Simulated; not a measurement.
The gradient vanishes at this geometry of H5N, reached from a start meant as NH5, here in pieces H3N + H + H (point group D3h).

```xyz
6

N      0.0000     0.0000     0.0000
H      0.0000     0.0000     1.6267
H      0.0000     0.0000    -1.6267
H      1.0066     0.0000     0.0000
H     -0.5033     0.8718     0.0000
H     -0.5033    -0.8718     0.0000
```
Charge 0, spin multiplicity 1.

Problem. Is this stationary point a minimum or a saddle point for PBE/def2-TZVP, restricted? Give the evidence from the Hessian.

Solution. First-order saddle, 1131i cm⁻¹. Harmonic wavenumbers (cm⁻¹): 1131i, 780, 780, 923, 923, 1052 (the lowest ones). The lowest imaginary mode moves mainly H2, H3, H4, H5, H6. Stepping along it and relaxing lowers the energy by 398.4 kJ/mol: it ends as a complex of H3N + H2 (closest contact N1···H4 2.6 Å), SMILES N.[H][H], and the point group is then C3v (minimum of the loosely bound pieces). At the end point: Distances between the pieces and their soft modes are only loosely converged.
